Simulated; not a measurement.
Species: Co+. Configuration: [Ar] 3d8 (the NIST ground configuration).

All-electron calculation, non-relativistic Kohn-Sham, HCTH/407, spin-unpolarised, spherical densities, point nucleus. Program: a radial shooting solver on a logarithmic mesh with Libxc functionals.

Energy parts (hartree):
total: -1383.05812
kinetic: 1381.78490
electron-nucleus: -3293.22709
Hartree: 588.28389
exchange-correlation: -59.89981

Orbitals (lengths in bohr, moments of r in powers of bohr):
| orbital | occ. | eigenvalue (hartree) | <1/r> | <r^2> | <r^4> |
|---|---|---|---|---|---|
| 1s | 2 | -276.1711 | 26.49 | 0.004347 | 0.00004818 |
| 2s | 2 | -32.58003 | 5.710 | 0.07885 | 0.01080 |
| 2p | 6 | -28.33822 | 5.668 | 0.06264 | 0.007938 |
| 3s | 2 | -3.79831 | 1.795 | 0.7157 | 0.8377 |
| 3p | 6 | -2.52691 | 1.665 | 0.8068 | 1.160 |
| 3d | 8 | -0.46224 | 1.247 | 1.720 | 9.197 |
| 4s | 0 | -0.40118 | 0.4512 | 9.296 | 139.3 |
| 4p | 0 | -0.23713 | 0.3473 | 14.90 | 362.5 |

The highest occupied level is 3d at -12.578 eV. Summed over all electrons, <r^2> = 20.58 bohr^2, which gives a Langevin (diamagnetic) susceptibility term of -16.3 x 10^-6 cm^3/mol. For comparison, the ionisation energy in NIST's Atomic Spectra Database is 17.084 eV (measured). In exact Kohn-Sham theory the highest level is minus the ionisation energy, but local and semilocal functionals leave it too shallow, through self-interaction and a potential that decays too fast; potentials with the right tail come closer. The density falls to 0.001 e/bohr^3 at r = 3.41 bohr. Virial ratio -V/T = 2.00092.

Beside tabulated values, note that spin-unpolarised runs miss the spin-polarisation part of the exchange energy of open shells.

Timing: the run behind this took 0.11 s on one thread of Arm Neoverse N1. The host was shared, so the time is rough.
